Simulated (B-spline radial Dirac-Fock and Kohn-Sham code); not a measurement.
The computed values come from a radial B-spline solver: independent-particle radiative and Coulomb Auger rates from relativistic LDA hole-state orbitals, with Dirac-Fock energies. Free neutral atoms.

Q: Order these holes by natural width, smallest first.
A. Pt L3 (2p3/2)
B. Cl L2 (2p1/2)
C. Ti L2 (2p1/2)
D. Pa L3 (2p3/2)
E. Pa M5 (3d5/2)

A: B (0.109 eV), C (0.259 eV), E (3.59 eV), A (5.40 eV), D (7.93 eV).
